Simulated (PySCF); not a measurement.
This PySCF input asks for the NMR shieldings of `B/C(C=C)=C/[SiH3]`, C4H9BSi; the geometry comes from GFN2-xTB.

```python
import basis_set_exchange as bse
import numpy as np
from pyscf import gto, dft
from pyscf.prop import nmr

atoms = """
B    -1.872221   -0.900543   -0.877753
C    -0.502671   -0.312582   -0.445500
C    -0.191576    1.107563   -0.571325
C    -0.850129    1.957590   -1.350327
C     0.381539   -1.129519    0.175928
Si    2.005775   -0.665237    1.009306
H    -2.847931   -0.260318   -0.798407
H    -1.944804   -2.018507   -1.214498
H     0.662373    1.458641   -0.003049
H    -1.690659    1.644840   -1.947018
H    -0.569743    2.995198   -1.423294
H     0.118625   -2.180596    0.221403
H     2.598253   -1.898238    1.532881
H     2.929427   -0.056605    0.046686
H     1.769328    0.266303    2.117399
"""
names = dict.fromkeys(["B", "C", "Si", "H"], "pcSseg-1")
basis = {el: gto.basis.parse(bse.get_basis(n, elements=[el], fmt="nwchem")) for el, n in names.items()}
mol = gto.M(atom=atoms, basis=basis, charge=0, verbose=0)
mf = dft.RKS(mol, xc="PBE0")
mf.grids.level = 2
mf.grids.alignment = dft.numint.BLKSIZE   # the property module wants whole blocks of grid points
mf.conv_tol = 1e-9
mf.kernel()

calc = nmr.RKS(mf)   # GIAO
C = mf.mo_coeff
Co = C[:, mf.mo_occ > 0]
resp = mf.gen_response(singlet=True, hermi=2)
def vind(x):   # induced exchange potential for any number of trial vectors
    d = np.einsum("pi,xij,qj->xpq", C, 2 * x.reshape(-1, C.shape[1], Co.shape[1]), Co, optimize=True)
    return np.einsum("xpq,pi,qj->xij", resp(d - d.transpose(0, 2, 1)), C, Co, optimize=True).ravel()
mo1, _ = nmr.rhf.solve_mo1(calc, with_cphf=vind)
sigma = calc.kernel(mo1)
for i, s in enumerate(sigma):   # ppm
    print("%2d %-2s %9.2f" % (i, mol.atom_pure_symbol(i), np.trace(s) / 3))
```

Q: What are the results?

A: 
```
 0 B      24.27
 1 C       8.70
 2 C      38.26
 3 C      58.13
 4 C      33.21
 5 Si    438.22
 6 H      24.21
 7 H      24.65
 8 H      24.70
 9 H      25.94
10 H      25.87
11 H      24.76
12 H      27.61
13 H      27.29
14 H      27.32
```

These numbers come from an equivalent density-fitted implementation of the same equations, which agrees with the script to about 0.01 ppm for H and up to a few tenths of a ppm for heavy atoms, so last digits may differ.

Size and cost of the density-fitted run: 154 basis functions, 42 s wall time on 1 thread of an Intel Xeon, shared host; peak memory 0.73 GiB.
